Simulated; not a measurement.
Results of a calculation; reference values are marked as such.
At+, 84 electrons, occupied as [Hg] 6p4.

Level of theory: scalar-relativistic Kohn-Sham, PBE, spin-unpolarised, spherical densities, point nucleus (a radial shooting solver on a logarithmic mesh with Libxc functionals).

Energy parts (eV):
total: -622257.49
kinetic: 711411.27
electron-nucleus: -1558972.45
Hartree: 236483.52
exchange-correlation: -11179.83

Orbitals (lengths in bohr, moments of r in powers of bohr; r(max) is where P^2 peaks):
[
 {"orbital": "1s", "occ.": "2", "eigenvalue (eV)": "-95953.93", "<r^2>": "0.0003248", "r(max)": "0.009291"},
 {"orbital": "2s", "occ.": "2", "eigenvalue (eV)": "-17402.57", "<r^2>": "0.004905", "r(max)": "0.05430"},
 {"orbital": "2p", "occ.": "6", "eigenvalue (eV)": "-14796.52", "<r^2>": "0.004237", "r(max)": "0.04556"},
 {"orbital": "3s", "occ.": "2", "eigenvalue (eV)": "-4252.848", "<r^2>": "0.03148", "r(max)": "0.1532"},
 {"orbital": "3p", "occ.": "6", "eigenvalue (eV)": "-3513.790", "<r^2>": "0.03294", "r(max)": "0.1542"},
 {"orbital": "3d", "occ.": "10", "eigenvalue (eV)": "-2796.012", "<r^2>": "0.02731", "r(max)": "0.1257"},
 {"orbital": "4s", "occ.": "2", "eigenvalue (eV)": "-1008.591", "<r^2>": "0.1488", "r(max)": "0.3433"},
 {"orbital": "4p", "occ.": "6", "eigenvalue (eV)": "-766.6503", "<r^2>": "0.1713", "r(max)": "0.3636"},
 {"orbital": "4d", "occ.": "10", "eigenvalue (eV)": "-497.7197", "<r^2>": "0.1903", "r(max)": "0.3684"},
 {"orbital": "4f", "occ.": "14", "eigenvalue (eV)": "-203.5218", "<r^2>": "0.2071", "r(max)": "0.3276"},
 {"orbital": "5s", "occ.": "2", "eigenvalue (eV)": "-195.5291", "<r^2>": "0.6955", "r(max)": "0.7359"},
 {"orbital": "5p", "occ.": "6", "eigenvalue (eV)": "-125.8259", "<r^2>": "0.9008", "r(max)": "0.8197"},
 {"orbital": "5d", "occ.": "10", "eigenvalue (eV)": "-48.5839", "<r^2>": "1.441", "r(max)": "0.9647"},
 {"orbital": "6s", "occ.": "2", "eigenvalue (eV)": "-27.8672", "<r^2>": "4.143", "r(max)": "1.704"},
 {"orbital": "6p", "occ.": "4", "eigenvalue (eV)": "-14.4676", "<r^2>": "6.949", "r(max)": "2.122"}
]

The highest occupied level is 6p at -14.468 eV. For comparison, the ionisation energy in NIST's Atomic Spectra Database is 17.88 eV (semi-empirical). In exact Kohn-Sham theory the highest level is minus the ionisation energy, but local and semilocal functionals leave it too shallow, through self-interaction and a potential that decays too fast; potentials with the right tail come closer.

Beside tabulated values, note that spin-unpolarised runs miss the spin-polarisation part of the exchange energy of open shells, and scalar-relativistic runs lack spin-orbit coupling.

Run time: the run behind this took 0.18 s of wall time on one thread (processor not recorded).
